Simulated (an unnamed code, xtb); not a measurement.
One start, two levels: [H9Si4]+ (intended: bonds 9 H–Si, 3 Si–Si), all coordinates scaled by 1.25.

```xyz
13

Si    -1.5168     3.2901    -1.7371
Si    -1.2918     0.5654    -0.6508
Si     1.3753    -0.4786     0.1828
Si     1.2308    -2.8831     1.8569
H     -0.1828     4.1161    -2.6890
H     -2.7791     4.6359    -1.7017
H     -2.5605     0.6986     0.6902
H     -2.1683    -0.3180    -2.0166
H      2.2505    -0.6085    -1.4314
H      2.1087     1.0291     0.9491
H      1.6881    -2.4190     3.5614
H     -0.5063    -3.4702     1.7992
H      2.3520    -4.1577     1.1872
```
Charge +1, spin multiplicity 1.

With GFN2-xTB as run in xtb 6.7.1 the first stationary point (minimum) lies 7.47 eV below the start; the intended bonds are there; point group C1.

### Question
What does B3LYP (VWN5)/def2-TZVP, restricted (unnamed code) give from the same start?

### Answer
A different structure: the first stationary point (minimum) lies 9.35 eV below the start; it rearranges (formed Si1–H10); point group C1.
Bond lengths (Å): Si1–Si2 2.329, Si1–H5 1.473, Si1–H6 1.474, Si1–H10 1.672, Si2–Si3 2.348, Si2–H7 1.471, Si2–H8 1.471, Si3–Si4 2.377, Si3–H9 1.480, Si3–H10 1.686, Si4–H11 1.476, Si4–H12 1.476, Si4–H13 1.475; angles (°): Si2–Si1–H5 121.4, Si2–Si1–H6 120.3, Si2–Si1–H10 90.9, H5–Si1–H6 116.3, H5–Si1–H10 97.4, H6–Si1–H10 95.5, Si1–Si2–Si3 71.0, Si1–Si2–H7 113.9, Si1–Si2–H8 115.2, Si3–Si2–H7 115.4, Si3–Si2–H8 115.1, H7–Si2–H8 117.7, Si2–Si3–Si4 126.9, Si2–Si3–H9 111.4 (the first ones only).  Bonds are judged by distance (1.2 times the sum of covalent radii, 1.32 for bridging hydrogen, 1.5 where pieces are held stiffly; atoms across a flat four-ring of two O, N, S or halogen bridges, and doubly bridged s-block atoms, are not joined).
